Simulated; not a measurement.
Consider the cleavage of the B–B bond: `BB[SiH2]C` + silanol → `C[SiH2]BO[SiH3]` + BH₃.

Calculated with an electronic-structure code (gas phase, PBE0-D4/def2-TZVP geometries, no zero-point term in ΔE). CBS: MP2 limit from def2 TZ/QZ plus the TZ coupled-cluster correction, frozen cores. This one scheme is used for every species. Each species was taken in one conformer, which may not be the lowest.

```json
{"species": "`BB[SiH2]C`", "HF/CBS(def2) energy (Eh)": "-380.83208"}
{"species": "`O[SiH3]`", "HF/CBS(def2) energy (Eh)": "-366.22576"}
{"species": "`C[SiH2]BO[SiH3]`", "HF/CBS(def2) energy (Eh)": "-720.70787"}
{"species": "BH₃", "HF/CBS(def2) energy (Eh)": "-26.40255"}
```

Q: Work out ΔE.

A: ΔE = (-720.70787) + (-26.40255) − (-380.83208) − (-366.22576) = -0.05258 Eh = -138.0 kJ/mol. CCSD(T)/CBS gives -117.5 kJ/mol.

Largest T1 diagnostic among the species: 0.013.

In def2-TZVPP, CCSD(T) changes the Hartree–Fock value by +15.8 kJ/mol (the triples alone add +0.8 kJ/mol) and MP2 changes it by +11.6 kJ/mol. From PBE to PBE0 (25 % exact exchange), in def2-TZVPP and without D4, ΔE moves by −8.3 kJ/mol.

Wall times of runs on species here (4 to 14 atoms): PBE0-D4/def2-TZVPP single point (4 runs), 0.45 to 4.3 s each; CCSD(T)/def2-TZVPP single point (4 runs), 0.85 s to 10 min each. They ran on 2 to 4 threads of AMD EPYC 9B45 or Arm Neoverse V1 (where recorded). Some hosts were shared, and the program was a development build.
